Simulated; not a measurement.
Reactions of CH₆AlFSSi (`[CH3][Al]([F])[S][SiH3]`).

Isolated molecules relaxed with PBE0-D4/def2-TZVP; ΔE leaves out vibrations. CCSD(T)/CBS is the MP2 limit (def2-TZVPP, def2-QZVPP) plus CCSD(T) − MP2 in def2-TZVPP, frozen cores. This one scheme is used for every species. Elements past krypton have def2 core potentials. For Cd, Ga, Sn outer-core shells are correlated without core-valence functions, which leaves a few kJ/mol of doubt a bond. Scalar relativity is left out up to krypton. Each species was taken in one conformer, which may not be the lowest.

Order these by ΔE at CCSD(T)/CBS, lowest first. (Estimate.)
A. `[CH3][Al]([F])[S][SiH3]` + `BC` → `C[BH][Al]([CH3])[F]` + `[SiH3]S`
B. `[CH3][Al]([F])[S][SiH3]` + `N[SiH2][GaH2]` → `CN[SiH2][GaH2]` + `[F][AlH][S][SiH3]`
C. `[CH3][Al]([F])[S][SiH3]` + fluoromethane → `[CH3][Al]([F])[CH2]F` + `[SiH3]S`
D. `[CH3][Al]([F])[S][SiH3]` → `[CH3][Al]([F])[SH]` + `[SiH2]`
E. `[CH3][Al]([F])[S][SiH3]` + CH₃OH → `C[O][Al]([CH3])[F]` + `[SiH3]S`
F. `[CH3][Al]([F])[S][SiH3]` + `[OH][Cd][O][SiH3]` → `[SiH3][O][Cd][O][SiH3]` + `[CH3][Al]([F])[SH]`
G. `[CH3][Al]([F])[S][SiH3]` + `[SnH4]` → `[SiH3][SnH3]` + `[CH3][Al]([F])[SH]`
H. `[CH3][Al]([F])[S][SiH3]` + `BN[SiH2]Cl` → `BN([SiH3])[SiH2]Cl` + `[CH3][Al]([F])[SH]`

F (-43.3 kJ/mol), E (-14.8 kJ/mol), H (+19.7 kJ/mol), G (+29.4 kJ/mol), B (+88.0 kJ/mol), C (+146.7 kJ/mol), A (+158.4 kJ/mol), D (+297.0 kJ/mol).

Largest T1 diagnostic: 0.016, for `[OH][Cd][O][SiH3]`.

Wall times of runs on species here (3 to 12 atoms): PBE0-D4/def2-TZVPP single point (19 runs), 0.25 to 4.7 s each on 2 to 4 threads, plus one NVIDIA H100 GPU for one of the runs; PBE0-D4/def2-TZVP vibrational analysis (17 runs), 0.9 s to 2.8 min each on 2 to 4 threads, plus one NVIDIA H100 GPU for 2 of the runs. They ran on various AMD EPYC and Arm Neoverse processors (where recorded). Some hosts and some GPUs were shared, and the program was a development build.
